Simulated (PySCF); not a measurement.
PySCF job for B(F)3(NH3) (BF₃H₃N), SMILES FB(F)F.N (of its parts, which are bonded in the computed structure), neutral, multiplicity 1, PBE0/pcSseg-1. Geometry: PBE0-D3(BJ)/def2-SVP. The isomer is the one that the SMILES or the coordinates give; other isomers of the formula were not compared.

```python
import numpy as np
from pyscf import gto, scf, dft
from pyscf.prop.nmr import rks as nmr

mol = gto.M(
    atom='''
    B     0.00000000   -0.00000000    0.21408700
    F     1.14859746    0.66314305    0.54121414
    F    -0.00000001   -1.32628610    0.54121417
    F    -1.14859745    0.66314306    0.54121414
    N    -0.00000000   -0.00000001   -1.46241844
    H    -0.82932207   -0.47880933   -1.81542932
    H     0.82932206   -0.47880934   -1.81542932
    H     0.00000000    0.95761862   -1.81542934
    ''',
    basis='pcSseg-1',
    charge=0,
    spin=0,
    max_memory=1600,
    verbose=3,
)
mf = dft.RKS(mol, xc='pbe0')
mf.grids.level = 3
mf.conv_tol = 1e-10
mf.max_cycle = 100
mf.kernel()
n = nmr.NMR(mf)
n.verbose = 2
n.max_cycle_cphf = 60
sigma = n.kernel()
print('atom   isotropic/ppm   span/ppm')
for i, s in enumerate(sigma):
    w = np.linalg.eigvalsh((s + s.T) / 2)
    print(f'{mol.atom_symbol(i):2s}{i + 1:3d} {w.mean():14.3f} {w[2] - w[0]:11.3f}')
```

It prints:

```
converged SCF energy = -380.743405257708
atom   isotropic/ppm   span/ppm
B   1        102.610      20.604
F   2        336.240      72.963
F   3        336.239      72.960
F   4        336.240      72.963
N   5        210.794      19.537
H   6         28.923      13.840
H   7         28.923      13.840
H   8         28.923      13.840
```

The run converged.
